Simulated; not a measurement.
An input meant for C₂H₉BTe⁺, that is B(TeMe2)H3 with one electron fewer (charge 1, doublet; with a point charge).

```yaml
crystal:
  periodic: [false, false, false]
  atoms:
    - {symbol: B, position_ang: [0.639987, 0.915070, -1.666158]}
    - {symbol: Te, position_ang: [0.535215, 0.777730, 0.649566]}
    - {symbol: C, position_ang: [-1.600120, 0.479884, 1.129469]}
    - {symbol: C, position_ang: [-1.600120, 0.479884, 0.829469]}
    - {symbol: H, position_ang: [0.486810, -1.854343, 0.026932]}
    - {symbol: H, position_ang: [0.700339, -1.692146, 1.822500]}
    - {symbol: H, position_ang: [2.093884, -1.427209, 0.710230]}
    - {symbol: H, position_ang: [-1.908510, -0.200579, 0.025763]}
    - {symbol: H, position_ang: [-1.838457, 0.070761, 1.819596]}
    - {symbol: H, position_ang: [-2.078150, 1.459219, 0.695416]}
    - {symbol: H, position_ang: [1.837471, 0.826648, -1.869217]}
    - {symbol: H, position_ang: [0.158331, 2.013100, -1.878208]}
    - {symbol: H, position_ang: [-0.034554, -0.042898, -2.000738]}
basis:
  gaussian: {orbitals: def2-mTZVPP, final_grid: {core_spheres: 8, valence_spheres: 7, degree: 23}, point_charges: [{charge: -1.00, position_ang: [6.054, 0.258, -0.984]}]}
total_charge: 1
magnetization: {spin_polarized: true, initial_magnetization: 1}
hamiltonian: {xc: {name: B2GP-PLYP}}
scf: {omitted_lower_state_checks: [starts]}
output: {forces: true}
```

```sh
$ dft run in.yaml --threads 4 --pin off --events-out ev --progress --plain --max-ram 3916MiB
```

Output, abridged:

```
Functional definition: B2GP-PLYP
  name "B2GP-PLYP"
  cite "Karton, Tarnopolsky, Lamère, Schatz & Martin, J. Phys. Chem. A 112, 12868 (2008) doi:10.1021/jp801805p"
  cite "Becke, Phys. Rev. A 38, 3098 (1988) doi:10.1103/PhysRevA.38.3098"
  cite "Lee, Yang & Parr, Phys. Rev. B 37, 785 (1988) doi:10.1103/PhysRevB.37.785"
  parameter a = 0.65
  parameter c = 0.36
  exchange = (1 - a)*b88_x + a*exact_x
  correlation = (1 - c)*lyp_c + c*(mp2_os + mp2_ss)
these checks for a lower state are left out or cut short: starts
1370 factors; integrals over basis functions are off by at most 1.2e-3 eV
mean field evaluation 1: about -9666.4401 eV, gradient 8.0e1 eV
mean field evaluation 2: about -9666.9691 eV, gradient 8.0e1 eV
mean field evaluation 4: about -9687.4776 eV, gradient 3.4e1 eV
mean field evaluation 8: about -9705.7918 eV, gradient 3.4e0 eV
mean field evaluation 16: about -9708.0989 eV, gradient 5.0e-1 eV
a density is far from that of the atoms, so the factors are made again for it
1393 factors; integrals over basis functions are off by at most 1.2e-3 eV
mean field evaluation 32: about -9671.6290 eV, gradient 4.8e1 eV
mean field -9708.10410499 eV, -356.7662454689 hartree, gradient 2.2e-6 eV, S^2 2.933214; 1 other end points of the search recorded, 0 dependent functions left out
7 core orbitals not correlated: weight in the atoms' cores, before any rotation towards them, 0.993 or more for the frozen orbitals, at most 0.002 for the correlated occupied ones
reference -9708.10423791 eV, -356.7662503537 hartree; 18, 17 occupied and 113, 114 virtual orbitals, 1393 factors
second order -13.97616313 eV of doubles, -0.00000000 eV of singles
the calculation of the forces begins
Total energy: -9713.13565663 eV, -356.9511515815 hartree
Atom 0 at     0.639987     0.915070    -1.666158 Å, force     0.018460     0.220135    -1.180618 eV/Å
Atom 1 at     0.535215     0.777730     0.649566 Å, force    10.531596     1.017089    -1.759517 eV/Å
Atom 2 at    -1.600120     0.479884     1.129469 Å, force     2.902843    -5.691596  3120.044428 eV/Å
Atom 3 at    -1.600120     0.479884     0.829469 Å, force     0.121445     2.261359 -3125.104248 eV/Å
Atom 4 at     0.486810    -1.854343     0.026932 Å, force    -1.204742     0.264769     0.811969 eV/Å
Atom 5 at     0.700339    -1.692146     1.822500 Å, force     0.761946    -0.595050    -1.336166 eV/Å
Atom 6 at     2.093884    -1.427209     0.710230 Å, force     0.092407     0.798843     1.101418 eV/Å
Atom 7 at    -1.908510    -0.200579     0.025763 Å, force    -1.907462    -5.062204    -8.261423 eV/Å
Atom 8 at    -1.838457     0.070761     1.819596 Å, force    -4.642796    -6.756670    18.646228 eV/Å
Atom 9 at    -2.078150     1.459219     0.695416 Å, force    -6.132669    13.570215    -4.075827 eV/Å
Atom 10 at     1.837471     0.826648    -1.869217 Å, force    -0.503117     0.013299     0.394386 eV/Å
Atom 11 at     0.158331     2.013100    -1.878208 Å, force     0.103651    -0.400211     0.275893 eV/Å
Atom 12 at    -0.034554    -0.042898    -2.000738 Å, force     0.168382     0.377631     0.330363 eV/Å
Dipole moment:    -0.925959    -0.567518     0.935038 e Å
Checks for a lower state left out: starts
```

What is wrong with this run?

One atom was put on top of another. The calculation finished and met its thresholds. The result belongs to that input, not to the species as meant. The charge 1 doublet is spin-contaminated (final ⟨S²⟩ up to 2.93, 0.75 for a pure state).

Timing: the run behind this (13 atoms in its input) took 11 s of wall time on 4 threads of Arm Neoverse V2. The host was shared, so the time is rough. The program was a development build.
